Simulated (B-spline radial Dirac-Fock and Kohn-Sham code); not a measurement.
Scattering functions of Se⁶⁺

System: selenium as Se⁶⁺, configuration [Ar] 3d10, inside a Watson sphere of charge -6 and radius 2 Å (a model of the Madelung potential; inside it an electron's potential energy is raised by 43.2 eV).

Calculated with a B-spline atomic structure program, using configuration-average Dirac-Fock orbitals. f₀ is the Fourier transform of the spherical electron density, S the Waller-Hartree incoherent function, and s = sin θ/λ. The electron scattering factor follows from the Mott-Bethe formula f_e = 0.023934 Å⁻¹·(Z − f₀)/s².

```
s (Å⁻¹)      f₀       S  f_e (Å)
      0  28.000   0.000        –
   0.05  27.853   0.139   58.853
    0.1  27.418   0.545   15.754
   0.15  26.718   1.183    7.746
    0.2  25.787   2.007    4.914
   0.25  24.667   2.964    3.574
    0.3  23.408   4.001    2.817
   0.35  22.056   5.075    2.334
    0.4  20.657   6.152    1.996
   0.45  19.254   7.210    1.743
    0.5  17.880   8.234    1.543
    0.6  15.321  10.152    1.242
    0.7  13.116  11.883    1.020
    0.8  11.308  13.430    0.849
    0.9   9.879  14.801    0.713
      1   8.776  16.007    0.604
    1.1   7.936  17.062    0.516
    1.2   7.295  17.982    0.444
    1.4   6.401  19.492    0.337
    1.6   5.778  20.675    0.264
    1.8   5.259  21.637    0.212
      2   4.773  22.443    0.175
    2.5   3.644  23.970    0.116
      3   2.734  24.985    0.083
    3.5   2.103  25.652    0.062
      4   1.701  26.104    0.048
      5   1.292  26.689    0.031
      6   1.092  27.078    0.022
```

f₀ starts at the number of electrons, 28, and has fallen to half at s ≈ 0.66 Å⁻¹. The sum of ⟨r²⟩ over the electrons is 8.039 bohr². For an ion f_e diverges as s goes to zero, because of the net charge.
